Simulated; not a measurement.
Neutral roentgenium, 111 electrons, occupied as [Rn] 5f14 6d10 7s1 (a chosen configuration; the ground configuration is not known).

Method: scalar-relativistic Kohn-Sham, BLYP, spin-polarised, spherical densities, finite nucleus; open shells are filled with parallel spins first (spin-orbit coupling, left out, can overturn this in heavy ions); Fermi nuclear charge, rms radius 6.05 fm (estimated from 0.836 A^(1/3) + 0.57 fm); computed with a radial shooting solver on a logarithmic mesh with Libxc functionals.

Energy parts (Ry):
| part | energy |
|---|---|
| total | -91565.5646 |
| kinetic | 120217.8059 |
| electron-nucleus | -243181.8181 |
| Hartree | 32743.4260 |
| exchange-correlation | -1344.9784 |

Orbitals (lengths in bohr, moments of r in powers of bohr; <r^-3> diverges for s and p1/2; r(max) is where P^2 peaks; r(90%) holds 90 % of the orbital's charge):
| orbital | occ. | eigenvalue (Ry) | r(max) | <r^-3> | r(90%) | <r> |
|---|---|---|---|---|---|---|
| 1s up | 1 | -13780.50 | 0.005403 | - | 0.0190 | 0.009982 |
| 1s down | 1 | -13780.50 | 0.005403 | - | 0.0190 | 0.009982 |
| 2s up | 1 | -2792.222 | 0.03492 | - | 0.0663 | 0.04190 |
| 2s down | 1 | -2792.221 | 0.03492 | - | 0.0663 | 0.04190 |
| 2p up | 3 | -2112.002 | 0.03224 | 111200 | 0.0692 | 0.04205 |
| 2p down | 3 | -2112.002 | 0.03224 | 111200 | 0.0692 | 0.04205 |
| 3s up | 1 | -745.8893 | 0.1010 | - | 0.161 | 0.1093 |
| 3s down | 1 | -745.8888 | 0.1010 | - | 0.161 | 0.1093 |
| 3p up | 3 | -564.1694 | 0.1092 | 29140 | 0.178 | 0.1187 |
| 3p down | 3 | -564.1689 | 0.1092 | 29140 | 0.178 | 0.1187 |
| 3d up | 5 | -451.5478 | 0.09049 | 2592 | 0.169 | 0.1095 |
| 3d down | 5 | -451.5473 | 0.09049 | 2592 | 0.169 | 0.1095 |
| 4s up | 1 | -211.3740 | 0.2238 | - | 0.333 | 0.2332 |
| 4s down | 1 | -211.3733 | 0.2238 | - | 0.333 | 0.2332 |
| 4p up | 3 | -152.5560 | 0.2499 | 8422 | 0.376 | 0.2612 |
| 4p down | 3 | -152.5551 | 0.2499 | 8422 | 0.376 | 0.2612 |
| 4d up | 5 | -109.7000 | 0.2526 | 705.6 | 0.397 | 0.2698 |
| 4d down | 5 | -109.6991 | 0.2526 | 705.6 | 0.397 | 0.2698 |
| 4f up | 7 | -69.59843 | 0.2131 | 165.5 | 0.390 | 0.2564 |
| 4f down | 7 | -69.59755 | 0.2131 | 165.5 | 0.390 | 0.2564 |
| 5s up | 1 | -53.85547 | 0.4467 | - | 0.648 | 0.4613 |
| 5s down | 1 | -53.85439 | 0.4467 | - | 0.648 | 0.4613 |
| 5p up | 3 | -34.34063 | 0.5108 | 2387 | 0.754 | 0.5331 |
| 5p down | 3 | -34.33934 | 0.5108 | 2387 | 0.754 | 0.5331 |
| 5d up | 5 | -18.82448 | 0.5624 | 175.7 | 0.868 | 0.6027 |
| 5d down | 5 | -18.82261 | 0.5624 | 175.7 | 0.868 | 0.6027 |
| 6s up | 1 | -9.24426 | 0.8907 | - | 1.34 | 0.9507 |
| 6s down | 1 | -9.24180 | 0.8908 | - | 1.34 | 0.9506 |
| 5f up | 7 | -4.62559 | 0.6257 | 29.28 | 1.10 | 0.7301 |
| 5f down | 7 | -4.62325 | 0.6257 | 29.29 | 1.10 | 0.7300 |
| 6p up | 3 | -4.11839 | 1.084 | 457.2 | 1.72 | 1.199 |
| 6p down | 3 | -4.11270 | 1.084 | 458.3 | 1.71 | 1.197 |
| 7s up | 1 | -0.62401 | 2.160 | - | 3.82 | 2.580 |
| 7s down | 0 | -0.58703 | 2.156 | - | 3.86 | 2.598 |
| 6d up | 5 | -0.46984 | 1.448 | 16.57 | 2.91 | 1.871 |
| 6d down | 5 | -0.44548 | 1.442 | 16.85 | 2.90 | 1.863 |

The highest occupied level is 6d down at -6.061 eV. The configuration is held as typed, so some empty levels lie below it. Spin moment in Bohr magnetons: 1. The electron density at the nucleus is 3.698e+07 e/bohr^3 (large components only). The spin density at the nucleus is 1417 e/bohr^3 (1s 4, 2s 1, 3s 0, 4s -0, 5s 1, 6s 1, 7s 1410). The density falls to 0.001 e/bohr^3 at r = 4.37 bohr. Summed over all electrons, <r^2> = 78.71 bohr^2, which gives a Langevin (diamagnetic) susceptibility term of -62.3 x 10^-6 cm^3/mol.

The calculation behind this took 0.55 s (wall time) on one thread (processor not recorded).
